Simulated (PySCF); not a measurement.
Method: B3LYP-D3(BJ)/def2-TZVP // B3LYP-D3(BJ)/def2-SVP (PySCF). Gas-phase values, no solvent. One relaxed conformer stands for a flexible species; it need not be the lowest. B3LYP has the VWN-RPA correlation part, as in Gaussian. 

Reference species (SMILES): `c1(C(=C)C=C)ccc(cc1)[SiH3]` (C–C–C–C torsion -170°, C–C–C–C torsion -127°) (neutral, multiplicity 1).

- LUMO: -1.40 eV
- HOMO–LUMO gap: 5.06 eV

Changed species: `C(/[SiH3])(=C\C=C)c1ccccc1` (C–C–C–C torsion -180°, Si–C–C–C torsion -89°).

Q: What does the change do to the LUMO and HOMO–LUMO gap?

A: the LUMO falls by 0.11 eV, to -1.51 eV; the HOMO–LUMO gap rises by 0.05 eV, to 5.11 eV.
